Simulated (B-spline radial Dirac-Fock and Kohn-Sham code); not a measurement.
Scattering functions of Db³¹⁺

System: dubnium as Db³¹⁺, 1s2 2s2 2p6 3s2 3p6 3d10 4s2 4p6 4d10 4f14 5s2 5p6 5d6 (predicted ground configuration).

The computed values come from an atomic code on a B-spline grid: configuration-average Dirac-Fock orbitals. f₀ is the Fourier transform of the spherical electron density, S the Waller-Hartree incoherent function, and s = sin θ/λ. The electron scattering factor follows from the Mott-Bethe formula f_e = 0.023934 Å⁻¹·(Z − f₀)/s².

```tsv
s (Å⁻¹)	f₀	S	f_e (Å)
0	74.000	0.000	–
0.05	73.850	0.123	298.220
0.1	73.403	0.486	75.625
0.15	72.669	1.074	34.392
0.2	71.666	1.862	19.946
0.25	70.415	2.818	13.244
0.3	68.944	3.908	9.588
0.35	67.284	5.098	7.369
0.4	65.467	6.356	5.914
0.45	63.528	7.653	4.902
0.5	61.500	8.967	4.164
0.6	57.307	11.584	3.171
0.7	53.119	14.135	2.534
0.8	49.109	16.600	2.090
0.9	45.391	18.979	1.761
1	42.019	21.265	1.507
1.1	39.000	23.445	1.305
1.2	36.309	25.501	1.142
1.4	31.741	29.194	0.895
1.6	27.975	32.361	0.720
1.8	24.779	35.136	0.593
2	22.053	37.654	0.496
2.5	17.103	43.264	0.337
3	14.275	48.120	0.241
3.5	12.513	52.173	0.181
4	11.057	55.375	0.141
5	8.400	59.833	0.092
6	6.477	62.848	0.066
```

f₀ starts at the number of electrons, 74, and has fallen to half at s ≈ 1.17 Å⁻¹. The sum of ⟨r²⟩ over the electrons is 8.168 bohr². For an ion f_e diverges as s goes to zero, because of the net charge.
